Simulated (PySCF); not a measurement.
Ga(H)2(OH)(MeCN) (C2H6GaNO), SMILES N#CC.[GaH2][OH] (of its parts, which are bonded in the computed structure), neutral, multiplicity 1.

Geometry: PBE-D3(BJ)/def2-SVP. The structure was generated by enumeration; whether it is a known compound was not checked.

Vertical ionisation energy (IE) and electron affinity (EA) in eV. Rows of orbital energies are one-electron estimates. Where ΔSCF, EOM or ADC give a negative EA the extra electron is unbound and the value depends on the basis.

```csv
level,IE,EA
"−ε(HOMO), −ε(LUMO), CAM-B3LYP/def2-TZVP (PySCF)",8.77,-0.54
"−ε(HOMO), −ε(LUMO), PBE/def2-TZVP (PySCF)",5.82,1.68
```
